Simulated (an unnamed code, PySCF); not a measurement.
H$_{3}$ISiTe, singlet, at a GFN2-xTB geometry (all electrons, no relativity). Base run: CASSCF(6,4)/STO-3G (PySCF).

The PySCF input:
```python
from pyscf import gto, scf, mcscf
import numpy

mol = gto.M(
    atom='''
Te   -0.04771835    0.54544358    1.05736593
I    -0.10696577   -1.34076767   -0.86910944
Si    0.46338480    2.44657741   -0.48180406
H     0.49445453    3.56821591    0.44336513
H    -0.58421175    2.61118793   -1.48139548
H     1.75291053    2.26613328   -1.13694086
''',
    basis='sto-3g',
    verbose=4,
)

mf = scf.RHF(mol)
mf.kernel()
mc = mcscf.CASSCF(mf, 4, 6)
mc.fix_spin_(ss=0.0)
mc.kernel()
occ = numpy.linalg.eigvalsh(mc.fcisolver.make_rdm1(mc.ci, mc.ncas, mc.nelecas))[::-1]
ss = mc.fcisolver.spin_square(mc.ci, mc.ncas, mc.nelecas)[0]
print('natural occupations', occ.round(4), ' <S^2>', round(ss, 4))
```

Programs used: unnamed code, PySCF; a row that names a program was run with it.

Variants of this job, named by their change:

```tsv
change	ΔE vs base (mEh)	natural occupations	<S^2> of the state
base	0.000	2.00 2.00 1.96 0.04	0.00
correction = SC-NEVPT2	-50.222	2.00 2.00 1.96 0.04	0.00
start = MP2 natural orbitals	0.675	2.00 2.00 1.96 0.04	0.00
orbitals = fixed (CASCI); correction = SC-NEVPT2	-45.173	2.00 2.00 2.00 0.01	0.00
active space = 10 electrons, 9 orbitals	-44.302	2.00 1.98 1.97 1.97 1.96 0.04 0.03 0.02 0.02	0.00
active space = 8 electrons, 8 orbitals	[?]	[?]	0.00
solver = newton	0.000	2.00 2.00 1.96 0.04	0.00
code = unnamed; correction = SC-NEVPT2, all electrons	-50.206	-	-
active space = 4 electrons, 5 orbitals	[?]	[?]	0.00
conv_tol = 1e-5	0.014	2.00 2.00 1.96 0.04	0.00
active space = 2 electrons, 3 orbitals	[?]	[?]	0.00
```

Complete the blanks.


- active space = 8 electrons, 8 orbitals, ΔE vs base (mEh): -42.458
- active space = 8 electrons, 8 orbitals, natural occupations: 1.98 1.97 1.97 1.96 0.04 0.03 0.02 0.02
- active space = 4 electrons, 5 orbitals, ΔE vs base (mEh): -7.933
- active space = 4 electrons, 5 orbitals, natural occupations: 1.98 1.96 0.04 0.02 0.00
- active space = 2 electrons, 3 orbitals, ΔE vs base (mEh): 2.123
- active space = 2 electrons, 3 orbitals, natural occupations: 1.96 0.04 0.00

Active orbitals are taken around the Fermi level unless the row says otherwise; CASSCF can end in different local minima, and two programs can end on different orbitals. State-averaged rows give the lowest state.

The unnamed code warned in this series: other orbitals give a lower active-space energy.
